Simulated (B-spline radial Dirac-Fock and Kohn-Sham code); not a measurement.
## Internal conversion coefficients of Sg at 383 keV

Z = 106 (seaborgium), transition energy 383 keV. These are calculated numbers from an atomic code on a B-spline grid; the model is a Dirac-Hartree-Slater potential of the neutral atom with a Latter tail (no hole, which puts coefficients of high multipoles low close above an edge), finite nucleus with surface currents. Subshells that would emit electrons below 1 keV are left out.

```csv
subshell,electron energy (keV),E1,E2,E4,M1,M2
K,217.29,0.0261,0.0704,0.342,1.40,2.85
L1,350.11,0.00396,0.0257,0.612,0.282,0.898
L2,351.00,0.00155,0.0758,3.27,0.0516,0.179
L3,359.04,0.000621,0.0165,0.418,0.000696,0.0544
M1,374.30,0.000941,0.00710,0.204,0.0695,0.238
M2,374.74,0.000402,0.0214,1.03,0.0143,0.0523
M3,376.66,0.000175,0.00507,0.134,0.000204,0.0171
M4,377.36,6.08e-06,9.27e-05,0.0213,7.42e-06,0.000360
M5,377.71,6.17e-06,3.01e-05,0.00967,4.21e-06,1.79e-05
N1,380.59,0.000269,0.00211,0.0635,0.0201,0.0698
N2,380.80,0.000115,0.00626,0.308,0.00416,0.0154
N3,381.34,5.09e-05,0.00151,0.0402,5.97e-05,0.00510
N4,381.67,2.06e-06,3.20e-05,0.00749,2.54e-06,0.000125
N5,381.76,2.09e-06,1.02e-05,0.00342,1.43e-06,6.09e-06
N6,382.20,1.12e-08,5.73e-08,4.73e-06,7.90e-09,4.58e-08
N7,382.23,1.51e-08,6.27e-08,4.69e-06,9.30e-09,3.23e-08
total,,0.0344,0.235,6.60,1.85,4.41
```

Task: For a pure M2 transition, what fraction of decays emits a photon?

Result: 1/(1 + α) = 0.185 with the total α = 4.41; the total includes the outer subshells that are not listed.
